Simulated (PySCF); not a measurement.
# Spin-rotation constants: `[SiH2](N[SiH2]C#N)O[SiH2][SiH3]`, CH10N2OSi4

Geometry:
| atom | x (Å) | y (Å) | z (Å) |
| --- | --- | --- | --- |
| N1 | -4.688 | 0.295 | -1.381 |
| C2 | -3.830 | -0.349 | -0.977 |
| Si3 | -2.417 | -1.383 | -0.312 |
| N4 | -0.984 | -0.429 | -0.351 |
| Si5 | -0.732 | 1.153 | 0.318 |
| O6 | 0.838 | 1.480 | 0.151 |
| Si7 | 2.431 | 1.171 | 0.301 |
| Si8 | 2.755 | -1.109 | 0.337 |
| H9 | -2.229 | -2.523 | -1.208 |
| H10 | -2.794 | -1.727 | 1.060 |
| H11 | -0.241 | -0.769 | -0.938 |
| H12 | -1.416 | 2.193 | -0.438 |
| H13 | -1.067 | 1.096 | 1.738 |
| H14 | 2.996 | 1.878 | -0.854 |
| H15 | 2.834 | 1.881 | 1.522 |
| H16 | 2.562 | -1.753 | -0.974 |
| H17 | 4.121 | -1.452 | 0.748 |
| H18 | 1.855 | -1.831 | 1.247 |

Computed with GIAO HF/pcSseg-1 magnetisability, rotational g tensor and spin-rotation constants, non-relativistic, gas phase (PySCF 2.14.0). Geometry: GFN2-xTB.

Problem. Give the nuclear spin-rotation constants along the inertial axes (H = +C I·J) beside the isotropic shieldings.

Solution. Rotational constants 2.0188, 0.4266, 0.3647 GHz. A star marks the isotopologue with that one atom substituted, in its own axes.
```tsv
atom	isotope	Caa (kHz)	Cbb (kHz)	Ccc (kHz)	mean (kHz)	σ (ppm)
N1	14N	0.274	0.074	0.094	0.147	-103.9
N4	14N	0.053	0.013	0.013	0.026	257.0
H9	1H	-0.200	-0.001	-0.019	-0.073	27.7
H10	1H	-0.202	-0.038	0.014	-0.075	27.7
H11	1H	-0.149	-0.044	-0.031	-0.075	31.9
H12	1H	-0.123	-0.004	-0.024	-0.050	27.5
H13	1H	-0.181	-0.041	0.017	-0.069	27.6
H14	1H	-0.178	-0.027	0.007	-0.066	27.1
H15	1H	-0.133	-0.023	-0.005	-0.054	27.1
H16	1H	-0.172	-0.028	-0.007	-0.069	28.8
H17	1H	0.027	-0.034	-0.038	-0.015	29.1
H18	1H	-0.128	-0.029	-0.013	-0.057	28.7
C2	13C*	0.420	0.115	0.158	0.231	61.6
Si3	29Si*	-1.000	-0.218	-0.182	-0.467	455.9
Si5	29Si*	-1.061	-0.232	-0.196	-0.496	429.6
O6	17O*	-0.244	-0.006	-0.011	-0.087	329.4
Si7	29Si*	-0.988	-0.234	-0.216	-0.480	421.5
Si8	29Si*	-0.937	-0.192	-0.165	-0.431	494.2
```
For the geometry as given, no vibrational averaging.

Problem. How do the rotational constants and the g tensor change when H9, H10, H11, H12, H13, H14, H15, H16, H17, H18 are replaced by deuterium?

Solution. Constants 1.7106, 0.4004, 0.3410 GHz; g -0.0355, -0.0130, -0.0118, against -0.0418, -0.0138, -0.0126 before.

Timing: the PySCF run behind this (18 atoms in its input) took 30 s (wall time) on one thread of Arm Neoverse V1, with a peak memory of 1 GiB. The host was shared with other jobs, which can slow a run.
